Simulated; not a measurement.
Gas-phase electronic energies from the program, PBE0-D4/def2-TZVP geometries. CCSD(T)/CBS adds triple-zeta CCSD(T) − MP2 to the extrapolated MP2 energy (def2 sets, frozen cores). DFT in def2-TZVPP. B3LYP here is the variant with VWN-RPA as its local correlation; programs differ in this. HSE06 is defined as in plane-wave codes. Each species was taken in one conformer, which may not be the lowest.

Consider the formal exchange of groups at the Si–C bond: `C[Si](N)(F)Cl` + `CC(N)CN` → `N[Si](N)(F)Cl` + `CCC(C)N`.

| level | ΔE (kJ/mol) | difference from CCSD(T)/CBS |
| --- | --- | --- |
| LDA (SPW92) | -85.6 | 8.8 |
| PBE-D4 | -83.0 | 11.4 |
| revPBE-D4 | -83.1 | 11.3 |
| B97M-V | -92.5 | 1.9 |
| PBE0-D4 | -87.6 | 6.8 |
| B3LYP-D4 | -90.6 | 3.8 |
| r2SCANh-D4 | -92.2 | 2.2 |
| r2SCAN0-D4 | -93.6 | 0.8 |
| BHLYP-D4 | -95.5 | -1.1 |
| ωB97X-V | -88.8 | 5.6 |
| ωB97M-V | -90.2 | 4.2 |
| B2PLYP | -92.9 | 1.5 |
| PBE-QIDH | -92.7 | 1.7 |
| PBE | -83.1 | 11.3 |
| revPBE | -82.2 | 12.2 |
| BLYP | -87.1 | 7.3 |
| r2SCAN | -91.2 | 3.2 |
| PBE0 | -87.7 | 6.7 |
| r2SCANh | -92.2 | 2.2 |
| r2SCAN0 | -93.6 | 0.8 |
| HSE06 | -87.7 | 6.7 |
| BHLYP | -95.9 | -1.5 |
| CAM-B3LYP | -92.8 | 1.6 |
| LC-ωPBE | -89.6 | 4.8 |
| RPA@PBE/def2-TZVPP | -87.9 | 6.5 |
| HF/def2-SVP | -89.4 | 5.0 |
| MP2/def2-SVP | -87.2 | 7.2 |
| CCSD/def2-SVP | -84.6 | 9.8 |
| CCSD(T)/def2-SVP | -83.1 | 11.3 |
| HF/def2-TZVPP | -100.1 | -5.7 |
| MP2/def2-TZVPP | -95.0 | -0.6 |
| SCS-MP2/def2-TZVPP | -94.8 | -0.4 |
| CCSD/def2-TZVPP | -93.4 | 1.0 |
| CCSD(T)/def2-TZVPP | -91.8 | 2.6 |
| HF/def2-QZVPP | -101.1 | -6.7 |
| MP2/def2-QZVPP | -96.9 | -2.5 |
| SCS-MP2/def2-QZVPP | -96.6 | -2.2 |
| HF/CBS(def2) | -101.2 | -6.8 |
| MP2/CBS(def2) | -97.6 | -3.2 |
| CCSD/CBS(def2) | -96.0 | -1.6 |
| CCSD(T)/CBS | -94.4 | 0 |

Largest T1 diagnostic among the species: 0.010.

Leaving LDA and LC-ωPBE aside and taking each functional with its dispersion term where it has one, the values spread over 12.6 kJ/mol, from BHLYP-D4 to PBE-D4. From PBE to PBE0 (25 % exact exchange), in def2-TZVPP and without D4, ΔE moves by −4.6 kJ/mol.

CCSD(T)/CBS has its own doubt, a few kJ/mol and more with outer-core shells, so smaller differences from it don't rank the levels.

Wall times of runs on species here (9 to 16 atoms): revPBE-D4/def2-TZVPP single point (4 runs), 1.2 to 3.1 s each; LC-wPBE/def2-TZVPP single point (2 runs), 1.8 to 4.2 s each; r2SCAN0-D4/def2-TZVPP single point (4 runs), 2.6 to 6.5 s each; B97M-V/def2-TZVPP single point (4 runs), 3.9 to 11 s each; MP2/def2-QZVPP single point (4 runs), 11 to 35 s each; PBE0-D4/def2-TZVP vibrational analysis (4 runs), 78 s to 4 min each. They ran on 4 threads of various Intel Xeon processors (where recorded). Some hosts were shared with other jobs. The program was a development build.
